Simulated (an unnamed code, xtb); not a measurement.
Relaxing a trial structure of CH2F3Te+

The starting geometry of this gas-phase singlet has its atoms placed at random.

```json
{"atom": "C", "x (Å)": "-0.4733", "y (Å)": "-1.9410", "z (Å)": "1.0210"}
{"atom": "F", "x (Å)": "-0.8508", "y (Å)": "0.7228", "z (Å)": "-1.2475"}
{"atom": "F", "x (Å)": "2.0767", "y (Å)": "0.7544", "z (Å)": "-0.1830"}
{"atom": "F", "x (Å)": "0.1775", "y (Å)": "0.7613", "z (Å)": "-1.9600"}
{"atom": "Te", "x (Å)": "0.0244", "y (Å)": "-0.1999", "z (Å)": "0.7592"}
{"atom": "H", "x (Å)": "0.7889", "y (Å)": "0.8712", "z (Å)": "1.3924"}
{"atom": "H", "x (Å)": "0.1818", "y (Å)": "0.2053", "z (Å)": "-0.7489"}
```

Guess where an optimisation with r2SCAN-D4/def2-SVP ends from this start.

It loosens into CHTe + F2 + FH, which stay close as a complex (formulas without charges). Distances that change by over a tenth: F2–F4 (1.25 → 1.40 Å), F2–Te5 (2.38 → 5.88 Å). Contacts that open: Te5–H6 (1.46 → 2.92 Å), Te5–H7 (1.57 → 3.62 Å). Contacts that close: C1–H6 (3.10 → 1.10 Å), F3–H7 (2.05 → 0.94 Å).

The energy falls by 12.62 eV over 59 steps:

```tsv
step	E − E(last) (eV)
1	12.623
7	5.904
14	3.518
20	2.765
27	0.237
33	0.047
40	0.002
46	0.001
53	0.000
59	0.000
```

Final geometry (Å):

```yaml
atoms:
  - { symbol: C, position_ang: [0.7303, -1.2357, 3.1906] }
  - { symbol: F, position_ang: [-1.0096, 1.7256, -3.7047] }
  - { symbol: F, position_ang: [0.2286, 0.5202, -0.9241] }
  - { symbol: F, position_ang: [0.3501, 1.4882, -3.4504] }
  - { symbol: Te, position_ang: [0.3639, -0.4921, 1.5631] }
  - { symbol: H, position_ang: [0.9786, -1.6869, 4.1591] }
  - { symbol: H, position_ang: [0.2832, 0.8548, -1.8004] }
```

From the same start GFN2-xTB ends elsewhere, in pieces: CH2FTe + F2.

From so rough a start the end depends on the optimiser's path, so another program may land elsewhere. No frequencies were run, so the end isn't proven a minimum. Atoms past krypton carry core potentials, without spin–orbit terms. Run with the unnamed code, 3.2 min on 1 thread of Intel(R) Xeon(R) Platinum 8259CL CPU @ 2.50GHz (Skylake/Cascade Lake), on a shared host.
